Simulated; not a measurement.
Neutral platinum, configuration [Xe] 4f14 5d10 (not the ground configuration).

Method: Dirac Kohn-Sham, PBE, spin-unpolarised, spherical densities, finite nucleus; Fermi nuclear charge, rms radius 5.427 fm; computed with a radial shooting solver on a logarithmic mesh with Libxc functionals.

Energy parts (hartree):
part                       energy
total                 -18442.8815
kinetic                21087.4046
electron-nucleus      -46368.1373
Hartree                 7195.1359
exchange-correlation    -357.2847

Orbitals (lengths in bohr, moments of r in powers of bohr; r(max) is where P^2 peaks; r(90%) holds 90 % of the orbital's charge):
orbital,occ.,eigenvalue (hartree),r(90%),<r^2>,r(max),<1/r>,small-component weight
1s1/2,2,-2876.364,0.0313,0.0004063,0.01062,93.89,8.74e-02
2s1/2,2,-504.8645,0.112,0.006146,0.06144,23.03,2.00e-02
2p1/2,2,-484.0173,0.0984,0.004356,0.04532,23.00,2.01e-02
2p3/2,4,-420.4829,0.110,0.005546,0.05259,18.86,1.79e-02
3s1/2,2,-118.5093,0.275,0.03995,0.1729,8.457,6.66e-03
3p1/2,2,-109.1189,0.266,0.03647,0.1614,8.372,6.61e-03
3p3/2,4,-95.15290,0.288,0.04292,0.1762,7.295,5.98e-03
3d3/2,4,-79.46538,0.261,0.03299,0.1374,7.192,5.86e-03
3d5/2,6,-76.45498,0.267,0.03474,0.1415,6.945,5.69e-03
4s1/2,2,-25.39213,0.596,0.1946,0.3904,3.573,2.24e-03
4p1/2,2,-21.40187,0.607,0.1989,0.3889,3.464,2.15e-03
4p3/2,4,-18.07597,0.656,0.2321,0.4194,3.090,1.91e-03
4d3/2,4,-11.52864,0.690,0.2467,0.4130,2.885,1.71e-03
4d5/2,6,-10.91006,0.706,0.2586,0.4225,2.798,1.65e-03
4f5/2,6,-2.54855,0.828,0.3204,0.3828,2.407,1.27e-03
4f7/2,8,-2.42164,0.840,0.3298,0.3874,2.373,1.24e-03
5s1/2,2,-3.64213,1.37,1.024,0.8705,1.431,5.49e-04
5p1/2,2,-2.37255,1.51,1.219,0.9227,1.301,4.65e-04
5p3/2,4,-1.82777,1.66,1.475,1.004,1.162,3.91e-04
5d3/2,4,-0.19346,2.75,3.595,1.250,0.7894,1.87e-04
5d5/2,6,-0.14769,2.97,4.133,1.295,0.7456,1.68e-04

The highest occupied level is 5d5/2 at -4.019 eV. The density falls to 0.001 e/bohr^3 at r = 4.24 bohr. The electron density at the nucleus is 1.974e+06 e/bohr^3.

Cost: the calculation behind this took 0.26 s of wall time on one thread (processor not recorded).
